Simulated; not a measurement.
Pm2+, configuration [Xe] 4f5. All-electron calculation, Dirac Kohn-Sham, B86b exchange with PBE correlation, spin-unpolarised, spherical densities, finite nucleus; open shells fill j = l - 1/2 first; Fermi nuclear charge, rms radius 4.962 fm. Program: a radial shooting solver on a logarithmic mesh with Libxc functionals.

Spin-orbit splittings of the eigenvalues, e(l+1/2) - e(l-1/2), with zeta = 2 splitting/(2l+1) and mean radii in bohr:

shell  occ.  splitting (eV)  zeta (eV)  <r> j=l-1/2  <r> j=l+1/2
2p        6           560.3      373.6      0.08244      0.08896
3p        6           112.7      75.12       0.2498       0.2624
3d       10           24.42      9.767       0.2339       0.2378
4p        6           24.56      16.37       0.6083       0.6368
4d       10           4.362      1.745       0.6828       0.6931
4f        5          0.4717     0.1348        1.031        1.047
5p        6           3.295      2.197        1.620        1.709
5d        0          0.2661     0.1064        2.546        2.590

Time and hardware: the calculation behind this took 0.14 s (wall time) on one thread (processor not recorded).
